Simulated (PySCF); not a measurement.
# Electric field gradients of In(H2S)Me3 (SMILES [CH3][In]([CH3])([CH3])<-[SH2])

Bonds: In1-S2, In1-C5, In1-C9, In1-C13. S2 carries H3, H4; C5 carries H6, H7, H8; C9 carries H10, H11, H12; C13 carries H14, H15, H16.

Level of theory for the field gradients with picture change: PBE0/pcSseg-1 (x2c-TZVPall-2c with s functions decontracted on In, pcSseg-1 with s functions decontracted on S), spin–orbit X2C-1e with SNSO screening, isolated molecule, Gaussian nuclear model, PBE0-D3(BJ)/def2-SVP geometry (PySCF integrals, density fitting).

Quadrupole moments (barn): 115In 0.77, 33S -0.0678.

Q: Give Vzz, the asymmetry η and eQq/h.

A: 
| nucleus | atoms | Vzz (au) | η | eQq/h (MHz) |
| --- | --- | --- | --- | --- |
| 115In | In1 | 5.969 | 0.03 | 1079.9 |
| 33S | S2 | -2.401 | 0.66 | 38.2 |

Q: What do the heavy atoms' gradients become without picture change?

A: 
```json
{"atoms": "In1", "with picture change": "5.969", "without": "6.533"}
```

Vzz in au. Without picture change the untransformed operator acts on decoupled orbitals, whose amplitude near the nucleus is too large.

The PySCF run behind this (16 atoms in its input) needed 2.9 min on one thread of Intel Xeon Platinum 8488C, with a peak memory of 1.6 GiB. The host was shared with other jobs, which can slow a run.
